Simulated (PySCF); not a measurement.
Compound: C6H11S (doublet state).
Geometry (GFN2-xTB, Å), atoms numbered from 1 in this order:
```
atom  x, y, z in Å
C1    -2.1912   -1.0343    0.9490
C2    -1.5219   -0.3848    0.0095
C3    -1.8627    1.0060   -0.4225
C4    -0.3120   -0.9933   -0.6715
C5     0.9269   -0.5630    0.0259
S6     1.7042    0.8971   -0.4449
C7     3.1918    0.8183    0.5976
H8    -1.9333   -2.0377    1.2439
H9    -3.0296   -0.5889    1.4583
H10   -2.6253    1.4414    0.2181
H11   -0.9752    1.6378   -0.4018
H12   -2.2335    0.9948   -1.4477
H13   -0.2752   -0.6740   -1.7146
H14   -0.3815   -2.0839   -0.6311
H15    1.0790   -0.8649    1.0499
H16    2.8980    0.7983    1.6429
H17    3.7743    1.7097    0.3904
H18    3.7584   -0.0723    0.3425
```

The hyperfine couplings belong to this conformer and change with its torsions.

As a line formula: `C=C(C)C[CH]SC` [radical].

Method: UKS B3LYP, pcH-1 on C H S, non-relativistic, mean-field spin-orbit, GIAO (PySCF 2.14.0). Isolated species at its GFN2-xTB geometry (one conformer only). A GFN2-xTB geometry isn't a minimum of the functional, and hyperfine couplings can be far from their values at a DFT geometry. The SCF solution wasn't tested for stability.

(1) The isotropic 13C couplings are +130.4, +53.2, -23.4, +7.8, +1.8 MHz. Assign them to C1; C2; C4; C5; C7.

Results:

(1) 
```csv
site,a_iso (MHz),ρ(0) (bohr⁻³),position,distance from C5 (Å),spin population,largest |T| (MHz)
C1,+1.8,+0.0016,3 bonds from C5,3.29,+0.04,6.1
C2,+53.2,+0.0473,2 bonds from C5,2.46,+0.01,9.9
C4,-23.4,-0.0209,1 bond from C5,1.49,-0.06,2.4
C5,+130.4,+0.1157,largest spin population,0.00,+0.82,136.9
C7,+7.8,+0.0070,2 bonds from C5,2.71,0.00,2.4
```

ρ(0) is the spin density at the nucleus and T the dipolar tensor; a_iso includes a spin–orbit part; entries for several nuclei are means. The Mulliken spin populations are largest on C5 (+0.82) and S6 (+0.17). The angles at C5 add up to 354.2°, so it is nearly planar; its axial dipolar tensor and the negative coupling of its proton fit spin in a p orbital normal to that plane.

The spin density at the nucleus, in bohr⁻³, is negative for C4 (-0.0209) and H15 (-0.0060), for instance. A restricted open-shell determinant has no negative spin density anywhere; here it arises because α and β orbitals differ (spin polarisation).

Nuclei that the bonding pattern makes equivalent are averaged, as if the motion that swaps them (rotation, inversion, ring flip) were fast. The three 1H nuclei of mean +6.5 MHz run from -1.3 to 11.3 MHz in the frozen geometry. The 1H value of +29.3 MHz is a mean of couplings from 9.6 to 49.0 MHz in this one geometry, not an average over conformers.

Time and hardware: the PySCF run behind this (18 atoms in its input) took 3.3 min on one thread of Intel Xeon at 2.5 GHz, with a peak memory of 0.97 GiB. The host was shared with other jobs.
